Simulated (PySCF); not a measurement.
C₃H₁₂AlNO, singlet, geometry from GFN2-xTB (such geometries of metal compounds can be far from the true shape), atoms displaced at random by about 0.03 Å a coordinate; HF/STO-3G, gradient (PySCF).

PySCF was given this input:
```python
from pyscf import gto, scf

mol = gto.Mole()
mol.atom = '''
    Al   -1.257413    0.119828    0.577985
    H    -1.602778   -1.269994    0.974664
    H    -2.047280    0.843362   -0.549755
    O    -0.780152    1.205380    1.831149
    H    -0.499042    1.736613    2.496302
    C     1.358897   -0.991463    0.407335
    N     0.449155   -0.219952   -0.473731
    C     1.047432    0.979284   -1.068434
    C     0.088995   -1.209133   -1.569930
    H     2.268846   -1.322446   -0.208523
    H     0.940470   -1.782810    0.814522
    H     1.773937   -0.285833    1.172246
    H     0.225869    1.480327   -1.561825
    H     1.924288    0.747215   -1.718097
    H     1.385874    1.617668   -0.207988
    H     0.883047   -1.409006   -2.242401
    H    -0.402109   -2.018559   -1.177151
    H    -0.694531   -0.629754   -2.182161
'''
mol.basis = 'sto-3g'
mol.charge = 0
mol.spin = 0
mol.verbose = 4
mol.build()

mf = scf.RHF(mol)
mf.conv_tol = 1e-4
mf.kernel()
g = mf.nuc_grad_method()
grad = g.kernel()
```

Output, abridged:

```
PySCF version 2.14.0

[INPUT] verbose = 4
[INPUT] num. atoms = 18
[INPUT] num. electrons = 58
[INPUT] charge = 0
[INPUT] spin (= nelec alpha-beta = 2S) = 0
[INPUT] symmetry False subgroup None
[INPUT] Mole.unit = angstrom
[INPUT] Symbol           X                Y                Z      unit          X                Y                Z       unit  Magmom
[INPUT]  1 Al    -1.257413000000   0.119828000000   0.577985000000 AA   -2.376166195468   0.226442102054   1.092233354107 Bohr   0.0
[INPUT]  2 H     -1.602778000000  -1.269994000000   0.974664000000 AA   -3.028811458478  -2.399940839841   1.841848023473 Bohr   0.0
[INPUT]  3 H     -2.047280000000   0.843362000000  -0.549755000000 AA   -3.868798500300   1.593723203865  -1.038886385610 Bohr   0.0
[INPUT]  4 O     -0.780152000000   1.205380000000   1.831149000000 AA   -1.474273615532   2.277838076028   3.460370103271 Bohr   0.0
[INPUT]  5 H     -0.499042000000   1.736613000000   2.496302000000 AA   -0.943052704655   3.281722954359   4.717327104204 Bohr   0.0
[INPUT]  6 C      1.358897000000  -0.991463000000   0.407335000000 AA    2.567943161493  -1.873593532640   0.769751590950 Bohr   0.0
[INPUT]  7 N      0.449155000000  -0.219952000000  -0.473731000000 AA    0.848779937479  -0.415649040550  -0.895221846716 Bohr   0.0
[INPUT]  8 C      1.047432000000   0.979284000000  -1.068434000000 AA    1.979359614105   1.850578558169  -2.019047642174 Bohr   0.0
[INPUT]  9 C      0.088995000000  -1.209133000000  -1.569930000000 AA    0.168176176456  -2.284930218174  -2.966737734738 Bohr   0.0
[INPUT] 10 H      2.268846000000  -1.322446000000  -0.208523000000 AA    4.287497558815  -2.499060754527  -0.394051360673 Bohr   0.0
[INPUT] 11 H      0.940470000000  -1.782810000000   0.814522000000 AA    1.777230728370  -3.369022632136   1.539223502433 Bohr   0.0
[INPUT] 12 H      1.773937000000  -0.285833000000   1.172246000000 AA    3.352255092233  -0.540146087363   2.215223890617 Bohr   0.0
[INPUT] 13 H      0.225869000000   1.480327000000  -1.561825000000 AA    0.426830550029   2.797412604799  -2.951421504499 Bohr   0.0
[INPUT] 14 H      1.924288000000   0.747215000000  -1.718097000000 AA    3.636377304787   1.412031706167  -3.246732785437 Bohr   0.0
[INPUT] 15 H      1.385874000000   1.617668000000  -0.207988000000 AA    2.618922303155   3.056949480473  -0.393040357196 Bohr   0.0
[INPUT] 16 H      0.883047000000  -1.409006000000  -2.242401000000 AA    1.668716985119  -2.662635447869  -4.237523751451 Bohr   0.0
[INPUT] 17 H     -0.402109000000  -2.018559000000  -1.177151000000 AA   -0.759875882223  -3.814523676276  -2.224492997258 Bohr   0.0
[INPUT] 18 H     -0.694531000000  -0.629754000000  -2.182161000000 AA   -1.312473375020  -1.190062585849  -4.123686649707 Bohr   0.0

nuclear repulsion = 331.148306944614
number of shells = 32
number of NR pGTOs = 138
number of NR cGTOs = 46
basis = sto-3g
ecp = {}

******** <class 'pyscf.scf.hf.RHF'> ********
method = RHF
initial guess = minao
damping factor = 0
level_shift factor = 0
DIIS = <class 'pyscf.scf.diis.CDIIS'>
diis_start_cycle = 1
diis_space = 8
diis_damp = 0
SCF conv_tol = 0.0001
SCF conv_tol_grad = None
SCF max_cycles = 50
direct_scf = True
direct_scf_tol = 1e-13
Set gradient conv threshold to 0.01
Initial guess from minao.
init E= -486.356729546476
  HOMO = -0.301740179224626  LUMO = 0.225185472769116  gap/eV = 14.33838
cycle= 1 E= -485.66277620543  delta_E= 0.694  |g|= 0.53  |ddm|= 4.67
  HOMO = -0.0646003807567486  LUMO = 0.4611098777545  gap/eV = 14.30530
cycle= 2 E= -485.768107712636  delta_E= -0.105  |g|=  0.1  |ddm|= 0.881
  HOMO = -0.215824319204598  LUMO = 0.493252709319237  gap/eV = 19.29497
cycle= 3 E= -485.772179534976  delta_E= -0.00407  |g|= 0.0242  |ddm|= 0.172
  HOMO = -0.213374178957615  LUMO = 0.48720809270948  gap/eV = 19.06381
cycle= 4 E= -485.772493187016  delta_E= -0.000314  |g|= 0.00342  |ddm|= 0.0545
  HOMO = -0.212410357086896  LUMO = 0.488868214297003  gap/eV = 19.08276
cycle= 5 E= -485.772499435102  delta_E= -6.25e-06  |g|= 0.000971  |ddm|= 0.007
  HOMO = -0.212614050652807  LUMO = 0.488569131086053  gap/eV = 19.08017
Extra cycle  E= -485.772499968866  delta_E= -5.34e-07  |g|= 0.000384  |ddm|= 0.00195
converged SCF energy = -485.772499968866

******** <class 'pyscf.grad.rhf.Gradients'> for <class 'pyscf.scf.hf.RHF'> ********
unit = Eh/Bohr
--------------- RHF gradients ---------------
         x                y                z
0 Al    -0.0018996675    -0.0698854367    -0.0322144713
1 H    -0.0021659000    -0.0041402411     0.0010158765
2 H    -0.0147970867     0.0175073418    -0.0233237872
3 O     0.0511983662     0.1092430525     0.1368415523
4 H    -0.0330040874    -0.0562152008    -0.0762090445
5 C    -0.1414923173    -0.1217507341     0.0524684044
6 N     0.0252908187     0.0665868109    -0.0010911985
7 C    -0.0332452522    -0.0256816890    -0.0294044016
8 C     0.0552928745    -0.1256067812     0.0444849363
9 H     0.0352203360    -0.0077087608    -0.0249346410
10 H     0.0602857719     0.0944629780    -0.0508574930
11 H     0.0150968882     0.0221482023     0.0101863478
12 H    -0.0046633898    -0.0079153998     0.0140041845
13 H     0.0211340239    -0.0059273624    -0.0074746591
14 H     0.0062092194     0.0116392867     0.0254023030
15 H    -0.0270400544     0.0143899844     0.0063906098
16 H     0.0188306839     0.0581435589    -0.0260407648
17 H    -0.0302512276     0.0307103902    -0.0192437536
----------------------------------------------
```
